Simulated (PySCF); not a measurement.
Geometry:
```json
{"atom": "C1", "x (Å)": "-2.074", "y (Å)": "-1.209", "z (Å)": "0.314"}
{"atom": "O2", "x (Å)": "-1.653", "y (Å)": "-0.153", "z (Å)": "-0.495"}
{"atom": "C3", "x (Å)": "-0.597", "y (Å)": "0.605", "z (Å)": "0.049"}
{"atom": "O4", "x (Å)": "-0.513", "y (Å)": "1.789", "z (Å)": "-0.655"}
{"atom": "C5", "x (Å)": "-1.641", "y (Å)": "2.612", "z (Å)": "-0.531"}
{"atom": "C6", "x (Å)": "0.714", "y (Å)": "-0.121", "z (Å)": "-0.095"}
{"atom": "C7", "x (Å)": "1.198", "y (Å)": "-0.317", "z (Å)": "-1.496"}
{"atom": "C8", "x (Å)": "1.364", "y (Å)": "-0.587", "z (Å)": "0.977"}
{"atom": "C9", "x (Å)": "2.649", "y (Å)": "-1.347", "z (Å)": "1.016"}
{"atom": "F10", "x (Å)": "0.851", "y (Å)": "-0.378", "z (Å)": "2.208"}
{"atom": "H11", "x (Å)": "-1.277", "y (Å)": "-1.962", "z (Å)": "0.468"}
{"atom": "H12", "x (Å)": "-2.923", "y (Å)": "-1.694", "z (Å)": "-0.186"}
{"atom": "H13", "x (Å)": "-2.403", "y (Å)": "-0.858", "z (Å)": "1.312"}
{"atom": "H14", "x (Å)": "-0.818", "y (Å)": "0.800", "z (Å)": "1.121"}
{"atom": "H15", "x (Å)": "-1.835", "y (Å)": "2.870", "z (Å)": "0.528"}
{"atom": "H16", "x (Å)": "-1.434", "y (Å)": "3.536", "z (Å)": "-1.087"}
{"atom": "H17", "x (Å)": "-2.543", "y (Å)": "2.132", "z (Å)": "-0.944"}
{"atom": "H18", "x (Å)": "0.384", "y (Å)": "-0.730", "z (Å)": "-2.111"}
{"atom": "H19", "x (Å)": "2.061", "y (Å)": "-0.992", "z (Å)": "-1.559"}
{"atom": "H20", "x (Å)": "1.473", "y (Å)": "0.652", "z (Å)": "-1.942"}
{"atom": "H21", "x (Å)": "3.474", "y (Å)": "-0.773", "z (Å)": "0.567"}
{"atom": "H22", "x (Å)": "2.910", "y (Å)": "-1.563", "z (Å)": "2.060"}
{"atom": "H23", "x (Å)": "2.575", "y (Å)": "-2.303", "z (Å)": "0.476"}
```

All values are calculated (PySCF): structure optimised with PBE0-D3(BJ)/def2-SVP, PBE0/pcSseg-1 with gauge-including orbitals. One computed conformer, no relativistic terms, in vacuum, equivalent nuclei averaged.

List the cross peaks expected in HSQC, COSY and HMBC spectra.

## Answers



HSQC (one-bond C–H):
```csv
δH,δC
4.77 (H14),101.0 (C3)
3.21 (H11/H12/H13/H15/H16/H17),54.2 (C1/C5)
2.04 (H21/H22/H23),17.0 (C9)
1.54 (H18/H19/H20),10.5 (C7)
```

HMBC (two and three bonds, from the bond graph):
```csv
δH,δC
4.77 (H14),"160.7 (C8), 117.0 (C6), 54.2 (C1/C5), 10.5 (C7)"
3.21 (H11/H12/H13/H15/H16/H17),101.0 (C3)
2.04 (H21/H22/H23),"160.7 (C8), 117.0 (C6)"
1.54 (H18/H19/H20),"160.7 (C8), 117.0 (C6), 101.0 (C3)"
```

No COSY cross peaks are expected.

Chemical shifts δ = σref − σ; 1H (σref 31.27) and 13C (σref 184.41) against TMS, all at this level.

Short H···H contacts in this conformer between protons four or more bonds apart (candidates for NOE cross peaks, intensity ∝ r⁻⁶): H13···H14 2.30 Å, H14···H15 2.38 Å, H19···H23 2.47 Å.

Shifts are as computed. Against solution values, carbons near 30 ppm lie about +2 ppm off and those near 130 ppm about +5 ppm. Of 1313 compounds with measured shifts, 239 miss one by over three times the rms of a fit or turn the order of signals round; such compounds aren't used in these exercises.

The PBE0/pcSseg-1 NMR shielding run behind this (23 atoms in its input) took 89 s on one thread of Arm Neoverse V1, with a peak memory of 1.1 GiB. The host was shared with other jobs, which can slow a run.
